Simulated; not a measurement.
Reaction (redistribution): `[NH2][AlH][CH2][GeH3]` + `F[SiH]([SiH3])S` → `F[SiH](S)[GeH3]` + `[NH2][AlH][CH2][SiH3]`

Isolated molecules relaxed with PBE0-D4/def2-TZVP; ΔE leaves out vibrations. CCSD(T)/CBS is the MP2 limit (def2-TZVPP, def2-QZVPP) plus CCSD(T) − MP2 in def2-TZVPP, frozen cores. For Ge outer-core shells are correlated without core-valence functions, which leaves a few kJ/mol of doubt a bond. Scalar relativity is left out up to krypton. One conformer a species, not always the lowest.

```
                species  SCS-MP2/def2-TZVPP energy (Eh)
`[NH2][AlH][CH2][GeH3]`                     -2415.08297
      `F[SiH]([SiH3])S`                     -1078.60135
      `F[SiH](S)[GeH3]`                     -2865.14522
`[NH2][AlH][CH2][SiH3]`                      -628.54997
```

Q: Work out ΔE.

A: ΔE = (-2865.14522) + (-628.54997) − (-2415.08297) − (-1078.60135) = -0.01087 Eh = -28.5 kJ/mol. CCSD(T)/CBS gives -28.7 kJ/mol.

Largest T1 diagnostic among the species: 0.013.

Wall times of runs on species here: PBE0-D4/def2-TZVP vibrational analysis (2 runs), 2.1 to 2.4 min each. They ran on 2 to 4 threads of Intel Xeon at 2.8 GHz or virtual AMD Turin. Shared hosts; development build.
